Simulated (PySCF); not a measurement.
Compound: C3H5FN2Si.
Z-matrix (Å and degrees, GFN2-xTB geometry), rows numbered from 1:
```
F 
C   1  1.3364
C   2  1.3567  1  131.51
N   3  1.3668  2  107.84  1  -179.91
C   4  1.2951  3  106.24  2     0.01
N   2  1.3661  1  119.31  3  -179.90
Si  6  1.7610  2  125.83  1    -0.09
H   3  1.0697  2  130.20  1    -0.03
H   5  1.0705  4  124.78  3  -179.89
H   7  1.4585  6  102.92  2  -179.99
H   7  1.4596  6  106.60  2    60.28
H   7  1.4597  6  106.63  2   -60.24
```

A PySCF run (density fitting, gas phase, GFN2-xTB geometry) gave HOMO -5.57 eV, LUMO -0.97 eV, dipole 3.28 D and E = -623.116 Eh.

Question: Which of these levels was it?
A. revPBE/6-31++G**
B. B97-D/MINI
C. KT3/pcSseg-1

Answer: C. It is KT3/pcSseg-1. All candidates on this geometry:

| level and settings | kind | basis functions | SCF cycles | E (Eh) | HOMO (eV) | LUMO (eV) | dipole (D) |
| --- | --- | --- | --- | --- | --- | --- | --- |
| revPBE/6-31++G**, grid level 4, energy threshold 1e-07 Eh | GGA | 160 | 9 | -615.9922 | -5.54 | -1.12 | 3.37 |
| KT3/pcSseg-1, grid level 1, start guess vsap | GGA | 151 | 16 | -623.1164 | -5.57 | -0.97 | 3.28 |
| B97-D/MINI | GGA | 44 | 14 | -611.8631 | -7.27 | -2.24 | 3.35 |

The nearest other candidate, by the summed differences of HOMO and LUMO, is revPBE/6-31++G**: its HOMO differs by +0.03 eV and its LUMO by -0.15 eV. B97-D ran without the empirical dispersion term, which would shift the total energy alone. Cycle counts include a coarse-grid stage where the run had one. All basis functions are spherical, in the Pople sets too. KT3 was designed for NMR shieldings or shifts; total energies of different functionals aren't comparable.

Wall time of the runs with 12 atoms in the input: B97-D/MINI NMR shielding, 6.3 s; KT3/pcSseg-1 NMR shielding, 28 s; revPBE/6-31++G** indirect spin-spin coupling, 40 s. They ran on one thread of Arm Neoverse V1. Each time covers all that its run computed. The hosts were shared, so the times are rough.
